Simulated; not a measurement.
Reactions of C2H8AlIn (`[CH3][Al]([CH3])[InH2]`).

Program: an electronic-structure code. Geometries: PBE0-D4/def2-TZVP. ΔE: electronic, gas phase. CCSD(T)/CBS is the MP2 limit (def2-TZVPP, def2-QZVPP) plus CCSD(T) − MP2 in def2-TZVPP, frozen cores. This one scheme is used for every species. Functionals use def2-TZVPP. def2 core potentials past Kr. For As, Ga, In, Te outer-core shells are correlated without core-valence functions, which leaves a few kJ/mol of doubt a bond. Scalar relativity is left out up to krypton. Each species was taken in one conformer, which may not be the lowest. Close contacts that the SMILES don't draw, and that count in the energies: In···N 2.43 Å in `NC[NH][InH2]`; Cl···Al 2.55 Å in `[CH3][Al]([CH3])[O]BCl`.

```
                                                                                 reaction  ωB97M-V (kcal/mol)  HF/CBS(def2) (kcal/mol)  CCSD(T)/CBS(def2) (kcal/mol)
                    `[CH3][Al]([CH3])[InH2]` + `C#N` → `[CH3][Al]([CH3])[C]#N` + `[InH3]`               -11.7                    -14.1                          -9.0
    `[CH3][Al]([CH3])[InH2]` + `O=C/C=C\O` → `[CH3][Al-]1([CH3])[O]C=CC=[O+]1` + `[InH3]`               -53.5                    -59.9                         -51.0
`[CH3][Al]([CH3])[InH2]` + `C=[C](F)[GaH2]` → `C=[C](F)[InH2]` + `[CH3][Al]([CH3])[GaH2]`                 7.8                      8.5                           8.1
                   `[CH3][Al]([CH3])[InH2]` + arsine → `[AsH2][InH2]` + `[CH3][AlH][CH3]`                -8.2                     -9.3                          -7.8
                     `[CH3][Al]([CH3])[InH2]` + H₂Te → `[CH3][Al]([CH3])[TeH]` + `[InH3]`               -21.4                    -22.3                         -21.0
                        `[CH3][Al]([CH3])[InH2]` + HCl → `[Cl][InH2]` + `[CH3][AlH][CH3]`               -22.4                    -27.5                         -21.1
                    `[CH3][Al]([CH3])[InH2]` + `NCN` → `NC[NH][InH2]` + `[CH3][AlH][CH3]`                -0.3                      3.3                          -1.8
      `[CH3][Al]([CH3])[InH2]` + `CCSB(O)O` → `[CH3][Al]([CH3])[S]B(O)O` + `C[CH2][InH2]`               -21.2                    -18.8                         -21.3
                     `[CH3][Al]([CH3])[InH2]` + `BN` → `B[NH][Al]([CH3])[CH3]` + `[InH3]`               -11.5                    -12.6                          -9.5
                  `[CH3][Al]([CH3])[InH2]` + `OBCl` → `[CH3][Al]([CH3])[O]BCl` + `[InH3]`               -30.8                    -28.9                         -28.6
```

Largest T1 diagnostic: 0.018, for `O=C/C=C\O`.

Wall times of runs on species here (2 to 17 atoms): PBE0-D4/def2-TZVPP single point (25 runs), 0.2 to 7.5 s each on 2 to 4 threads, plus one NVIDIA H100 GPU for 4 of the runs; wB97M-V/def2-TZVPP single point (25 runs), 0.8 to 14 s each on 2 to 4 threads, plus one NVIDIA H100 GPU for 4 of the runs; PBE0-D4/def2-TZVP relaxation (25 runs), 0.65 s to 2.2 min each on 2 to 4 threads, plus one NVIDIA H100 GPU for 4 of the runs; PBE0-D4/def2-TZVP vibrational analysis (20 runs), 1.5 s to 2.5 min each on 2 to 4 threads. They ran on various AMD EPYC, Arm Neoverse and Intel Xeon processors (where recorded). Some hosts and some GPUs were shared, so the times are rough. The program was a development build.
